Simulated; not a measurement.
Es9+, 90 electrons, occupied as [Hg] 5f(5/2: 6, 7/2: 0) 6p(1/2: 2, 3/2: 2) (not the ground configuration). All-electron calculation, Dirac Kohn-Sham, relativistic LDA (MacDonald-Vosko exchange, VWN5 correlation), spin-unpolarised, spherical densities, finite nucleus; Fermi nuclear charge, rms radius 5.85 fm (estimated from 0.836 A^(1/3) + 0.57 fm). Program: a radial shooting solver on a logarithmic mesh with Libxc functionals.

Normalised radial functions P(r) = r R(r) (large component), r in bohr:

r	6s1/2	6p1/2
0.000784	0.0828	0.0159
0.0009054	0.0901	0.0179
0.001046	0.0979	0.0203
0.001208	0.1059	0.0230
0.001395	0.1142	0.0261
0.001611	0.1226	0.0296
0.00186	0.1310	0.0337
0.002148	0.1391	0.0385
0.002481	0.1467	0.0440
0.002865	0.1533	0.0503
0.003309	0.1586	0.0577
0.003821	0.1620	0.0662
0.004413	0.1629	0.0759
0.005056	0.1607	0.0864
0.005839	0.1545	0.0990
0.006744	0.1434	0.1131
0.007788	0.1265	0.1287
0.008995	0.1032	0.1456
0.01039	0.0729	0.1634
0.012	0.0355	0.1814
0.01385	-0.0084	0.1984
0.016	-0.0573	0.2130
0.01848	-0.1088	0.2230
0.02134	-0.1588	0.2258
0.02465	-0.2018	0.2183
0.02846	-0.2311	0.1972
0.03287	-0.2395	0.1596
0.03796	-0.2199	0.1039
0.04384	-0.1677	0.0304
0.05063	-0.0828	-0.0570
0.05848	0.0282	-0.1498
0.06753	0.1501	-0.2345
0.07799	0.2592	-0.2936
0.09007	0.3265	-0.3081
0.104	0.3243	-0.2626
0.1201	0.2363	-0.1520
0.1387	0.0681	0.0118
0.1602	-0.1458	0.1969
0.1851	-0.3444	0.3540
0.2137	-0.4554	0.4281
0.2468	-0.4207	0.3779
0.285	-0.2255	0.1955
0.3292	0.0849	-0.0812
0.3802	0.4102	-0.3720
0.4391	0.6261	-0.5764
0.503	0.6389	-0.6123
0.5809	0.4182	-0.4483
0.6709	0.0084	-0.1061
0.7748	-0.4698	0.3247
0.8948	-0.8761	0.7275
1.033	-1.1058	1.0010
1.193	-1.1234	1.0921
1.378	-0.9645	1.0071
1.592	-0.7100	0.8004
1.838	-0.4476	0.5493
2.123	-0.2392	0.3229
2.452	-0.1066	0.1602
2.832	-0.0388	0.0658
3.27	-0.0112	0.0219
3.777	-0.0025	0.0057
4.362	-0.0004	0.0011

6s1/2: eigenvalue -186.53 eV, 5 radial nodes at r = 0.0135, 0.0565, 0.146, 0.317, 0.673 bohr, <r> = 1.18 bohr, 90 % of the charge inside 1.65 bohr. 6p1/2: eigenvalue -160.65 eV, 4 radial nodes at r = 0.0462, 0.137, 0.316, 0.696 bohr, <r> = 1.26 bohr, 90 % of the charge inside 1.77 bohr.

Run time: the calculation behind this took 0.25 s of wall time on one thread (processor not recorded).
